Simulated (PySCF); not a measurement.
These are PySCF with PBE-D3(BJ)/def2-TZVP values and carry that method's errors. Isolated molecules, 0 K electronic values unless said otherwise. 

Reference species (SMILES): `C#COC` (neutral, multiplicity 1).

* **dipole moment**: 2.01 D

Changed species: `C#CC=O` (whole molecule; the reference has whole molecule).

Give the shifts of the dipole moment.

the dipole moment goes up by 0.87 D, to 2.88 D.
